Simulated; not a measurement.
Q: Coulomb parameter of the 3d shell of the zinc ion Zn3+ in the model configuration [Ar] 3d8 4p1, as a second difference U = [E(n + 0.5) + E(n - 0.5) - 2 E(n)] / (0.5)^2 with all orbitals relaxed. "Bare": the charge of the atom changes with n. "Screened": the 4p shell takes up the change at fixed total charge, which measures U(3d,3d) + U(4p,4p) - 2 U(3d,4p). Method: Dirac Kohn-Sham, LDA (Slater exchange, Perdew-Wang correlation), spin-unpolarised, spherical densities, finite nucleus; open shells are shared between the two j in proportion to 2j + 1; Fermi nuclear charge, rms radius 3.9283 fm; computed with a radial shooting solver on a logarithmic mesh with Libxc functionals. Estimate both.

A: U(bare) = 22.369 eV, U(screened by 4p) = 7.129 eV.

Cost: 5 timed runs behind this needed 0.1 to 0.11 s of wall time each (median 0.1 s), on one thread (processor not recorded).
